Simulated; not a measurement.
## Nudged elastic band run: C2H7AlClN

Input file:

```yaml
crystal:
  periodic: [false, false, false]
  atoms:
    - { symbol: Al, position_ang: [-0.558221, 1.624935, -0.608419] }
    - { symbol: H, position_ang: [0.437897, 2.83145, -0.780895] }
    - { symbol: "N", position_ang: [0.006379, 0.049878, -0.013931] }
    - { symbol: C, position_ang: [-0.828372, -1.111974, 0.176546] }
    - { symbol: C, position_ang: [1.389649, -0.178667, 0.330114] }
    - { symbol: H, position_ang: [1.992128, 0.730536, 0.172568] }
    - { symbol: Cl, position_ang: [-2.606158, 1.825528, -1.075551] }
    - { symbol: H, position_ang: [-0.820192, -1.453403, 1.230294] }
    - { symbol: H, position_ang: [-1.871506, -0.893476, -0.096783] }
    - { symbol: H, position_ang: [-0.489115, -1.96551, -0.44271] }
    - { symbol: H, position_ang: [1.50772, -0.474693, 1.391033] }
    - { symbol: H, position_ang: [1.83969, -0.984604, -0.282367] }
basis:
  gaussian: { orbitals: def2-SVP }
hamiltonian:
  xc: pbe0
neb:
  order_check: false
  images: 5
  f_tol: 0.05
  max_iterations: 54
  final_atoms:
    - { symbol: Al, position_ang: [-0.02375012, 1.07723596, -1.09017314] }
    - { symbol: H, position_ang: [0.26732035, 2.71496065, 0.53094978] }
    - { symbol: "N", position_ang: [-0.29413588, -0.34191536, -0.13033529] }
    - { symbol: C, position_ang: [-0.82087857, -1.37916629, 0.68823953] }
    - { symbol: C, position_ang: [1.15430369, -0.32171482, -0.53274879] }
    - { symbol: H, position_ang: [0.18665192, 2.02943921, 0.87158083] }
    - { symbol: Cl, position_ang: [-0.88221779, 2.62205113, -2.20906815] }
    - { symbol: H, position_ang: [-0.31390295, -1.43595678, 1.67339571] }
    - { symbol: H, position_ang: [-1.89367698, -1.21391905, 0.87735863] }
    - { symbol: H, position_ang: [-0.71728955, -2.37735431, 0.21735008] }
    - { symbol: H, position_ang: [1.46578329, -1.14442372, -1.20248727] }
    - { symbol: H, position_ang: [1.87169159, -0.22923662, 0.30583709] }
  initial_path:
    images:
      - { positions_ang: [[-0.558221, 1.624935, -0.608419], [0.437897, 2.83145, -0.780895], [0.006379, 0.049878, -0.013931], [-0.828372, -1.111974, 0.176546], [1.389649, -0.178667, 0.330114], [1.992128, 0.730536, 0.172568], [-2.606158, 1.825528, -1.075551], [-0.820192, -1.453403, 1.230294], [-1.871506, -0.893476, -0.096783], [-0.489115, -1.96551, -0.44271], [1.50772, -0.474693, 1.391033], [1.83969, -0.984604, -0.282367]] }
      - { positions_ang: [[-0.53762197, 1.56405931, -0.66548593], [0.56428762, 2.56336637, -0.31716884], [-0.07588737, -0.07332963, -0.12154566], [-0.83616384, -1.16395572, 0.30842707], [1.29669814, -0.13891137, 0.18411383], [1.7355171, 0.8617229, 0.32227894], [-2.31574625, 1.94736341, -1.45596797], [-0.77762038, -1.30723412, 1.36181504], [-1.88851828, -1.02950176, 0.0616869], [-0.46871321, -2.06385863, -0.16532066], [1.56182998, -0.61699802, 1.02649179], [1.74183748, -0.54272274, -0.53942552]] }
      - { positions_ang: [[-0.51702295, 1.50318361, -0.72255287], [0.69067824, 2.29528274, 0.14655732], [-0.15815375, -0.19653725, -0.22916031], [-0.84395569, -1.21593744, 0.44030815], [1.20374727, -0.09915574, 0.03811367], [1.47890621, 0.9929098, 0.47198988], [-2.02533451, 2.06919882, -1.83638494], [-0.73504875, -1.16106524, 1.49333608], [-1.90553056, -1.16552751, 0.2201568], [-0.44831142, -2.16220725, 0.11206868], [1.61593995, -0.75930304, 0.66195057], [1.64398496, -0.10084148, -0.79648404]] }
      - { positions_ang: [[-0.49642392, 1.44230792, -0.7796198], [0.81706886, 2.02719911, 0.61028347], [-0.24042012, -0.31974488, -0.33677497], [-0.85174753, -1.26791916, 0.57218922], [1.11079641, -0.05940011, -0.1078865], [1.22229531, 1.1240967, 0.62170083], [-1.73492276, 2.19103422, -2.2168019], [-0.69247713, -1.01489636, 1.62485712], [-1.92254284, -1.30155327, 0.3786267], [-0.42790963, -2.26055588, 0.38945802], [1.67004993, -0.90160807, 0.29740936], [1.54613244, 0.34103978, -1.05354256]] }
      - { positions_ang: [[-0.33886599, 1.32061727, -0.88313758], [0.63381936, 2.25645295, 0.58383891], [-0.25832537, -0.32713504, -0.26796174], [-0.84145788, -1.30500154, 0.61087266], [1.12529884, -0.14683835, -0.24950726], [0.87708085, 1.42587753, 0.70499416], [-1.45068777, 2.33470653, -2.21422399], [-0.56628574, -1.15524983, 1.64103665], [-1.91292089, -1.27234186, 0.54487068], [-0.5243696, -2.29948869, 0.33208871], [1.60196105, -0.98254662, -0.20255618], [1.65465216, 0.15094764, -0.60041601]] }
      - { positions_ang: [[-0.18130806, 1.19892662, -0.98665536], [0.45056985, 2.4857068, 0.55739434], [-0.27623062, -0.3345252, -0.19914851], [-0.83116822, -1.34208391, 0.64955609], [1.13980126, -0.23427658, -0.39112802], [0.53186638, 1.72765837, 0.78828749], [-1.16645278, 2.47837883, -2.21164607], [-0.44009434, -1.2956033, 1.65721618], [-1.90329894, -1.24313046, 0.71111465], [-0.62082958, -2.3384215, 0.2747194], [1.53387217, -1.06348517, -0.70252173], [1.76317187, -0.03914449, -0.14728946]] }
      - { positions_ang: [[-0.02375012, 1.07723596, -1.09017314], [0.26732035, 2.71496065, 0.53094978], [-0.29413588, -0.34191536, -0.13033529], [-0.82087857, -1.37916629, 0.68823953], [1.15430369, -0.32171482, -0.53274879], [0.18665192, 2.02943921, 0.87158083], [-0.88221779, 2.62205113, -2.20906815], [-0.31390295, -1.43595678, 1.67339571], [-1.89367698, -1.21391905, 0.87735863], [-0.71728955, -2.37735431, 0.21735008], [1.46578329, -1.14442372, -1.20248727], [1.87169159, -0.22923662, 0.30583709]] }
```

Launched with:

```bash
$ dft run input.yaml --threads 2 --pin off --max-ram 3072MiB --backend cpu --events-out ev --progress --plain --runs-dir out
```

Output, in part (warnings, iteration lines):

```
NEB end point (image 0): max|allowed force component| = 6.472e-3 eV/Å (the criterion of neb.relax_end_points is 1.000e-2)
NEB end point (image 6): max|allowed force component| = 2.493e-2 eV/Å (the criterion of neb.relax_end_points is 1.000e-2)
NEB iter   1: max|band force component| = 4.407e1 eV/Å  barrier→ = 12.7198 eV  barrier← = 10.0676 eV  Δτ_max = 0.2000 Å  (193 SCF iters)
NEB iter   2: max|band force component| = 5.859e0 eV/Å  barrier→ = 5.9426 eV  barrier← = 3.2903 eV  Δτ_max = 0.2000 Å  (156 SCF iters)
NEB iter   3: max|band force component| = 3.282e0 eV/Å  barrier→ = 4.9974 eV  barrier← = 2.3452 eV  Δτ_max = 0.1986 Å  (151 SCF iters)
NEB iter   4: max|band force component| = 1.698e0 eV/Å  barrier→ = 4.6140 eV  barrier← = 1.9618 eV  Δτ_max = 0.1986 Å  (147 SCF iters)
NEB iter   5: max|band force component| = 1.052e0 eV/Å  barrier→ = 4.4297 eV  barrier← = 1.7775 eV  Δτ_max = 0.2000 Å  (145 SCF iters)
NEB iter   6: max|band force component| = 1.706e0 eV/Å  barrier→ = 4.2347 eV  barrier← = 1.5825 eV  Δτ_max = 0.1003 Å  (142 SCF iters)
NEB iter   7: max|band force component| = 1.794e0 eV/Å  barrier→ = 4.0863 eV  barrier← = 1.4341 eV  Δτ_max = 0.1002 Å  (146 SCF iters)
NEB iter   8: max|band force component| = 1.498e0 eV/Å  barrier→ = 3.8979 eV  barrier← = 1.2457 eV  Δτ_max = 0.1000 Å  (144 SCF iters)
NEB iter   9: max|band force component| = 1.203e0 eV/Å  barrier→ = 3.7504 eV  barrier← = 1.0982 eV  Δτ_max = 0.1010 Å  (146 SCF iters)
NEB iter  10: max|band force component| = 9.678e-1 eV/Å  barrier→ = 3.6498 eV  barrier← = 0.9976 eV  Δτ_max = 0.1000 Å  (144 SCF iters)
NEB iter  11: max|band force component| = 9.105e-1 eV/Å  barrier→ = 3.5251 eV  barrier← = 0.8728 eV  Δτ_max = 0.1034 Å  (149 SCF iters)
NEB iter  12: max|band force component| = 5.784e-1 eV/Å  barrier→ = 3.4743 eV  barrier← = 0.8221 eV  CI = image 4  Δτ_max = 0.2000 Å  (145 SCF iters)
NEB iter  13: max|band force component| = 7.330e-1 eV/Å  barrier→ = 3.6352 eV  barrier← = 0.9830 eV  CI = image 4  Δτ_max = 0.1972 Å  (143 SCF iters)
NEB iter  14: max|band force component| = 1.128e0 eV/Å  barrier→ = 3.5988 eV  barrier← = 0.9466 eV  CI = image 4  Δτ_max = 0.1999 Å  (147 SCF iters)
NEB iter  15: max|band force component| = 9.321e-1 eV/Å  barrier→ = 3.6484 eV  barrier← = 0.9962 eV  CI = image 4  Δτ_max = 0.2000 Å  (143 SCF iters)
NEB iter  16: max|band force component| = 1.333e0 eV/Å  barrier→ = 3.8859 eV  barrier← = 1.2337 eV  CI = image 4  Δτ_max = 0.1016 Å  (142 SCF iters)
NEB iter  17: max|band force component| = 1.152e0 eV/Å  barrier→ = 3.8688 eV  barrier← = 1.2166 eV  CI = image 4  Δτ_max = 0.2000 Å  (132 SCF iters)
NEB iter  18: max|band force component| = 1.543e0 eV/Å  barrier→ = 3.7761 eV  barrier← = 1.1239 eV  CI = image 4  Δτ_max = 0.1990 Å  (144 SCF iters)
NEB iter  19: max|band force component| = 1.301e0 eV/Å  barrier→ = 3.6313 eV  barrier← = 0.9791 eV  CI = image 4  Δτ_max = 0.1987 Å  (148 SCF iters)
NEB iter  20: max|band force component| = 3.128e0 eV/Å  barrier→ = 3.9369 eV  barrier← = 1.2847 eV  CI = image 3  Δτ_max = 0.1006 Å  (150 SCF iters)
NEB iter  21: max|band force component| = 2.846e0 eV/Å  barrier→ = 3.9503 eV  barrier← = 1.2981 eV  CI = image 3  Δτ_max = 0.1992 Å  (154 SCF iters)
NEB iter  22: max|band force component| = 2.054e0 eV/Å  barrier→ = 3.6793 eV  barrier← = 1.0271 eV  CI = image 3  Δτ_max = 0.1986 Å  (155 SCF iters)
NEB iter  23: max|band force component| = 1.740e0 eV/Å  barrier→ = 3.6730 eV  barrier← = 1.0208 eV  CI = image 3  Δτ_max = 0.2000 Å  (144 SCF iters)
NEB iter  24: max|band force component| = 1.695e0 eV/Å  barrier→ = 3.9201 eV  barrier← = 1.2679 eV  CI = image 3  Δτ_max = 0.1993 Å  (145 SCF iters)
NEB iter  25: max|band force component| = 1.460e0 eV/Å  barrier→ = 4.0511 eV  barrier← = 1.3989 eV  CI = image 3  Δτ_max = 0.1996 Å  (148 SCF iters)
NEB iter  26: max|band force component| = 1.185e0 eV/Å  barrier→ = 3.9286 eV  barrier← = 1.2764 eV  CI = image 3  Δτ_max = 0.1009 Å  (145 SCF iters)
NEB iter  27: max|band force component| = 1.126e0 eV/Å  barrier→ = 3.8310 eV  barrier← = 1.1788 eV  CI = image 3  Δτ_max = 0.1996 Å  (146 SCF iters)
NEB iter  28: max|band force component| = 1.113e0 eV/Å  barrier→ = 3.6653 eV  barrier← = 1.0131 eV  CI = image 3  Δτ_max = 0.1994 Å  (147 SCF iters)
NEB iter  29: max|band force component| = 1.236e0 eV/Å  barrier→ = 3.5669 eV  barrier← = 0.9147 eV  CI = image 3  Δτ_max = 0.1989 Å  (145 SCF iters)
NEB iter  30: max|band force component| = 1.144e0 eV/Å  barrier→ = 3.6257 eV  barrier← = 0.9735 eV  CI = image 3  Δτ_max = 0.2000 Å  (148 SCF iters)
NEB iter  31: max|band force component| = 9.636e-1 eV/Å  barrier→ = 3.5880 eV  barrier← = 0.9358 eV  CI = image 3  Δτ_max = 0.1987 Å  (148 SCF iters)
NEB iter  32: max|band force component| = 1.040e0 eV/Å  barrier→ = 3.4923 eV  barrier← = 0.8400 eV  CI = image 3  Δτ_max = 0.2000 Å  (142 SCF iters)
NEB iter  33: max|band force component| = 9.673e-1 eV/Å  barrier→ = 3.4311 eV  barrier← = 0.7788 eV  CI = image 3  Δτ_max = 0.1969 Å  (143 SCF iters)
NEB iter  34: max|band force component| = 8.577e-1 eV/Å  barrier→ = 3.4068 eV  barrier← = 0.7546 eV  CI = image 3  Δτ_max = 0.2000 Å  (148 SCF iters)
NEB iter  35: max|band force component| = 5.676e-1 eV/Å  barrier→ = 3.3921 eV  barrier← = 0.7399 eV  CI = image 3  Δτ_max = 0.1994 Å  (145 SCF iters)
NEB iter  36: max|band force component| = 4.488e-1 eV/Å  barrier→ = 3.3847 eV  barrier← = 0.7325 eV  CI = image 3  Δτ_max = 0.1992 Å  (144 SCF iters)
NEB iter  37: max|band force component| = 5.284e-1 eV/Å  barrier→ = 3.3875 eV  barrier← = 0.7353 eV  CI = image 3  Δτ_max = 0.1984 Å  (144 SCF iters)
NEB iter  38: max|band force component| = 2.552e-1 eV/Å  barrier→ = 3.3763 eV  barrier← = 0.7241 eV  CI = image 3  Δτ_max = 0.1983 Å  (147 SCF iters)
NEB iter  39: max|band force component| = 2.707e-1 eV/Å  barrier→ = 3.3705 eV  barrier← = 0.7183 eV  CI = image 3  Δτ_max = 0.1001 Å  (146 SCF iters)
NEB iter  40: max|band force component| = 3.009e-1 eV/Å  barrier→ = 3.3704 eV  barrier← = 0.7182 eV  CI = image 3  Δτ_max = 0.0500 Å  (148 SCF iters)
NEB iter  41: max|band force component| = 1.729e-1 eV/Å  barrier→ = 3.3690 eV  barrier← = 0.7168 eV  CI = image 3  Δτ_max = 0.1001 Å  (148 SCF iters)
NEB iter  42: max|band force component| = 1.514e-1 eV/Å  barrier→ = 3.3645 eV  barrier← = 0.7123 eV  CI = image 3  Δτ_max = 0.1000 Å  (145 SCF iters)
NEB iter  43: max|band force component| = 1.660e-1 eV/Å  barrier→ = 3.3642 eV  barrier← = 0.7120 eV  CI = image 3  Δτ_max = 0.0499 Å  (142 SCF iters)
NEB iter  44: max|band force component| = 1.664e-1 eV/Å  barrier→ = 3.3634 eV  barrier← = 0.7112 eV  CI = image 3  Δτ_max = 0.1000 Å  (145 SCF iters)
NEB iter  45: max|band force component| = 9.041e-2 eV/Å  barrier→ = 3.3623 eV  barrier← = 0.7101 eV  CI = image 3  Δτ_max = 0.1001 Å  (145 SCF iters)
NEB iter  46: max|band force component| = 8.559e-2 eV/Å  barrier→ = 3.3617 eV  barrier← = 0.7095 eV  CI = image 3  Δτ_max = 0.1002 Å  (143 SCF iters)
NEB iter  47: max|band force component| = 1.047e-1 eV/Å  barrier→ = 3.3613 eV  barrier← = 0.7090 eV  CI = image 3  Δτ_max = 0.0999 Å  (135 SCF iters)
NEB iter  48: max|band force component| = 1.029e-1 eV/Å  barrier→ = 3.3607 eV  barrier← = 0.7085 eV  CI = image 3  Δτ_max = 0.0999 Å  (139 SCF iters)
NEB iter  49: max|band force component| = 1.254e-1 eV/Å  barrier→ = 3.3606 eV  barrier← = 0.7084 eV  CI = image 3  Δτ_max = 0.0996 Å  (139 SCF iters)
NEB iter  50: max|band force component| = 1.398e-1 eV/Å  barrier→ = 3.3606 eV  barrier← = 0.7084 eV  CI = image 3  Δτ_max = 0.0998 Å  (132 SCF iters)
NEB iter  51: max|band force component| = 1.196e-1 eV/Å  barrier→ = 3.3606 eV  barrier← = 0.7084 eV  CI = image 3  Δτ_max = 0.0998 Å  (124 SCF iters)
NEB iter  52: max|band force component| = 1.108e-1 eV/Å  barrier→ = 3.3606 eV  barrier← = 0.7084 eV  CI = image 3  Δτ_max = 0.0998 Å  (124 SCF iters)
NEB iter  53: max|band force component| = 1.076e-1 eV/Å  barrier→ = 3.3606 eV  barrier← = 0.7084 eV  CI = image 3  Δτ_max = 0.0998 Å  (121 SCF iters)
NEB iter  54: max|band force component| = 9.779e-2 eV/Å  barrier→ = 3.3606 eV  barrier← = 0.7084 eV  CI = image 3  Δτ_max = 0.1992 Å  (119 SCF iters)
Error: NEB band did not converge after 54 iterations: max|band force component| = 9.78e-2 eV/Å (threshold 5.0e-2); raise `neb.max_iterations` in a new run, which can start from the last band evaluated (`neb.initial_path`, with `crystal.atoms` and `neb.final_atoms` set to its first and last images), …
```

The run ended unconverged. The band didn't meet its force threshold, so its energies are provisional: the largest band force was still 0.10 eV/Å, and over the last iterations the top stayed at 3.36 eV. Neighbouring images lie up to 4.5 Å apart, so the band is torn or far too coarse. The orbitals stay closed-shell, which can raise the energy where a bond breaks towards radicals; this wasn't checked here.

Final band (atoms are numbered from 1 in the order of the input):

```json
{"image": "0", "path coordinate (Å)": "0.00", "energy (eV)": "0.00", "Al1–H2 (Å)": "1.57", "C5–H6 (Å)": "1.10", "Al1–C5 (Å)": "2.82"}
{"image": "1", "path coordinate (Å)": "4.48", "energy (eV)": "0.27", "Al1–H2 (Å)": "1.58", "C5–H6 (Å)": "1.10", "Al1–C5 (Å)": "2.87"}
{"image": "2", "path coordinate (Å)": "8.96", "energy (eV)": "0.03", "Al1–H2 (Å)": "1.57", "C5–H6 (Å)": "1.11", "Al1–C5 (Å)": "2.86"}
{"image": "3", "path coordinate (Å)": "13.43", "energy (eV)": "3.36", "Al1–H2 (Å)": "3.18", "C5–H6 (Å)": "3.45", "Al1–C5 (Å)": "2.14"}
{"image": "4", "path coordinate (Å)": "15.32", "energy (eV)": "2.74", "Al1–H2 (Å)": "3.60", "C5–H6 (Å)": "3.78", "Al1–C5 (Å)": "1.92"}
{"image": "5", "path coordinate (Å)": "17.21", "energy (eV)": "2.70", "Al1–H2 (Å)": "3.16", "C5–H6 (Å)": "3.20", "Al1–C5 (Å)": "1.91"}
{"image": "6", "path coordinate (Å)": "19.10", "energy (eV)": "2.65", "Al1–H2 (Å)": "2.32", "C5–H6 (Å)": "2.90", "Al1–C5 (Å)": "1.91"}
```

Time of the run: 18 min on 2 threads of Intel(R) Xeon(R) Platinum 8259CL CPU @ 2.50GHz (Skylake/Cascade Lake), on a shared host, peak memory 0.3 GiB.
